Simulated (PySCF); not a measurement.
## Radial density of Rn+ (radon, charge +1)

revPBE, [Xe] 4f14 5d10 6s2 6p5, 2P determinant. Computed with PySCF 2.14 in x2c-QZVPPall (16s10p9d6f1g, 142 functions), with the spin-free X2C one-electron Hamiltonian (Gaussian nucleus).

```tsv
r (bohr)	4πr²ρ (e/bohr)	4πr²(ρα − ρβ)
0.0171	107.8	0.0084
0.0288	129.5	0.0155
0.0484	164.9	0.0058
0.0814	128.9	0.0040
0.137	155.3	0.0220
0.230	90.94	0.0189
0.388	96.69	0.0099
0.652	34.14	0.1260
1.10	17.96	-0.0109
1.84	5.791	0.5794
3.10	1.394	0.2384
5.22	0.04566	0.0064
8.78	4.605e-05	0.0000
```

Densities and radii are taken from the X2C orbitals without a picture-change correction, which distorts them close to the nucleus.

Spin-orbit coupling, absent here, splits the open shell strongly.

(1) Where is the radial spin density 4πr²(ρα − ρβ) most negative, and why is it negative at all?

## Answers

(1) Around r = 1.10 bohr, down to -0.0109 e/bohr: exchange with the open shell polarises the paired shells in an unrestricted calculation.
